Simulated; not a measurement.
Consider the substitution at a C–In bond: `[CH3][In]([Cl])[I]` + `[OH][Hf]([OH])([Cl])[Cl]` → `C[O][Hf]([OH])([Cl])[Cl]` + `[Cl][InH][I]`.

Isolated molecules relaxed with PBE0-D4/def2-TZVP; ΔE leaves out vibrations. CBS: MP2 limit from def2 TZ/QZ plus the TZ coupled-cluster correction, frozen cores. Elements past krypton have def2 core potentials. For Hf, I, In outer-core shells are correlated without core-valence functions, which leaves a few kJ/mol of doubt a bond. Each species was taken in one conformer, which may not be the lowest.

`[CH3][In]([Cl])[I]`:

```xyz
7

C     0.214    1.046    0.446
In   -0.141   -0.878   -0.399
Cl    1.366   -1.841   -1.893
I    -2.239   -2.426    0.075
H    -0.612    1.706    0.181
H     0.262    0.952    1.531
H     1.151    1.441    0.059
```

`[OH][Hf]([OH])([Cl])[Cl]`:

Z-matrix (Å, degrees):
```
Hf
O 1 1.896
Cl 1 2.357 2 108.9
O 1 1.897 2 110.9 3 119.9
Cl 1 2.357 2 108.9 3 -120.3
H 2 0.952 1 171.3 3 -121.2
H 4 0.952 1 171.0 2 -1.1
```

`C[O][Hf]([OH])([Cl])[Cl]`:

Cartesian coordinates in Å:
```
C -0.086 0.171 1.957
O -0.137 0.218 0.567
Hf -0.157 0.209 -1.320
O 0.819 -1.281 -1.986
Cl 0.842 2.209 -2.079
Cl -2.402 0.063 -2.035
H 0.467 -0.712 2.289
H -1.099 0.127 2.368
H 0.412 1.064 2.345
H 1.342 -2.067 -2.106
```

`[Cl][InH][I]`:

```xyz
4

Cl    0.877    2.021    0.355
In   -0.226    0.038   -0.127
I     1.063   -2.103    0.720
H    -1.715    0.044   -0.948
```

```csv
species,CCSD(T)/CBS(def2) energy (Eh)
`[CH3][In]([Cl])[I]`,-987.00519
`[OH][Hf]([OH])([Cl])[Cl]`,-1119.30536
`C[O][Hf]([OH])([Cl])[Cl]`,-1158.54909
`[Cl][InH][I]`,-947.72945
```

Work out ΔE.

ΔE = (-1158.54909) + (-947.72945) − (-987.00519) − (-1119.30536) = 0.03201 Eh = +20.1 kcal/mol.

Largest T1 diagnostic among the species: 0.014.

In def2-TZVPP, CCSD(T) changes the Hartree–Fock value by +4.1 kcal/mol (the triples alone add +0.3 kcal/mol) and MP2 changes it by +6.6 kcal/mol.

Wall times of runs on species here (4 to 10 atoms): PBE0-D4/def2-TZVPP single point (4 runs), 1.6 to 3.5 s each on 2 to 4 threads, plus one NVIDIA H100 GPU for one of the runs; PBE0-D4/def2-TZVP vibrational analysis (3 runs), 28 s to 1.9 min each on 2 to 4 threads. They ran on AMD EPYC 7R13 or Arm Neoverse V1 (where recorded). Some hosts and some GPUs were shared with other jobs. The program was a development build.
